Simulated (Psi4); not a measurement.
C4H5Si, charge +1, singlet, geometry from GFN2-xTB (a state made from the parent by changing its charge); CCSD(T)/STO-3G (Psi4 1.11).

Here is a job for Psi4.
```
memory 2 GB

molecule {
1 1
  C     0.21717987   -0.91449073   -0.59601318
  C    -0.92228953   -1.40677613   -0.29209703
  C    -1.35098049    0.04650264   -0.27540255
  C    -0.59871483    1.03462980    0.25880565
  Si    1.21657692    0.45676044    0.37111986
  H    -1.56751775   -2.25784208   -0.31477728
  H    -2.30619325    0.20480184   -0.76405178
  H    -0.96352149    2.05258159    0.23580787
  H     2.06567927    1.22453648   -0.52124723
  H     1.66830616   -0.17791733    1.59683304
}

set basis sto-3g
set freeze_core true
set mp2_type conv
set scf_type pk
set puream true
set d_convergence 1e-8

energy('ccsd(t)')
print_variables()
```

Output, abridged:

```
   => Loading Basis Set <=

    Name: STO-3G
    Role: ORBITAL
    Keyword: BASIS

         ---------------------------------------------------------
                                   SCF
               by Justin Turney, Rob Parrish, Andy Simmonett
                          and Daniel G. A. Smith
                              RHF Reference
         ---------------------------------------------------------

  ==> Geometry <==

    Molecular point group: c1
    Full point group: C1

    Geometry (in Angstrom), charge = 1, multiplicity = 1:

       Center              X                  Y                   Z               Mass
    ------------   -----------------  -----------------  -----------------  -----------------
         C            0.204015276954    -0.901548689446    -0.593059347882    12.000000000000
         C           -0.935454123046    -1.393834089446    -0.289143197882    12.000000000000
         C           -1.364145083046     0.059444680554    -0.272448717882    12.000000000000
         C           -0.611879423046     1.047571840554     0.261759482118    12.000000000000
         SI           1.203412326954     0.469702480554     0.374073692118    27.976926534650
         H           -1.580682343046    -2.244900039446    -0.311823447882     1.007825032230
         H           -2.319357843046     0.217743880554    -0.761097947882     1.007825032230
         H           -0.976686083046     2.065523630554     0.238761702118     1.007825032230
         H            2.052514676954     1.237478520554    -0.518293397882     1.007825032230
         H            1.655141566954    -0.164975289446     1.599786872118     1.007825032230

  Running in c1 symmetry.

  Rotational constants: A =      0.29397  B =      0.13966  C =      0.10142 [cm^-1]
  Rotational constants: A =   8812.94760  B =   4186.92147  C =   3040.35702 [MHz]
  Nuclear repulsion =  191.904647386409209

  Charge       = 1
  Multiplicity = 1
  Electrons    = 42
  Nalpha       = 21
  Nbeta        = 21

  ==> Algorithm <==

  SCF Algorithm Type is PK.
  DIIS enabled.
  MOM disabled.
  Fractional occupation disabled.
  Guess Type is SAD.
  Energy threshold   = 1.00e-08
  Density threshold  = 1.00e-08
  Integral threshold = 1.00e-12

  ==> Primary Basis <==

  Basis Set: STO-3G
    Blend: STO-3G
    Number of shells: 22
    Number of basis functions: 34
    Number of Cartesian functions: 34
    Spherical Harmonics?: true
    Max angular momentum: 1

  ==> Integral Setup <==

[...]
  @RHF Final Energy:  -437.76650422031759
    Total Energy =                       -437.7665042203175858
[...]
              8   0        -0.0122901185

    Largest TIjAb Amplitudes:
     11  11   0   0        -0.1245009866
     11  11   2   2        -0.0886617814
     11  11   0   2         0.0502273290
     11  11   2   0         0.0502273290
      9   9   1   1        -0.0396002081
      9  11   2   2        -0.0386855337
     11   9   2   2        -0.0386855337
      9  11   0   1         0.0350670968
     11   9   1   0         0.0350670968
      8   8   4   4        -0.0346095071

    SCF energy       (wfn)                    = -437.766504220317586
    Reference energy (file100)                = -437.766504220317643

    Opposite-spin MP2 correlation energy      =   -0.232860448470013
    Same-spin MP2 correlation energy          =   -0.053706318239353
    Singles MP2 correlation energy            =   -0.000000000000000
    MP2 correlation energy                    =   -0.286566766709366
      * MP2 total energy                      = -438.053070987027013

    Opposite-spin CCSD correlation energy     =   -0.303887746868096
    Same-spin CCSD correlation energy         =   -0.042333208796174
    Singles CCSD correlation energy           =    0.000000000000000
    CCSD correlation energy                   =   -0.346220955664270
      * CCSD total energy                     = -438.112725175981893

            **************************
            *                        *
            *        CCTRIPLES       *
            *                        *
            **************************

    Wave function   =    CCSD_T
    Reference wfn   =      RHF

    Nuclear Rep. energy (wfn)                =  191.904647386409209
    SCF energy          (wfn)                = -437.766504220317586
    Reference energy    (file100)            = -437.766504220317643
    CCSD energy         (file100)            =   -0.346220955664270
    Total CCSD energy   (file100)            = -438.112725175981893

    Number of ijk index combinations:              364
    Approx. words needed per explicit thread:            8788
    Number of threads for explicit ijk threading:    1

    MKL num_threads set to 1 for explicit threading.

    (T) energy                                =   -0.008628784615249
      * CCSD(T) total energy                  = -438.121353960597162

  Variable Map:
  ----------------------------------------------------------------------------
[...]
  Array Variable Map:
  ----------------------------------------------------------------------------
[...]
[...]
```
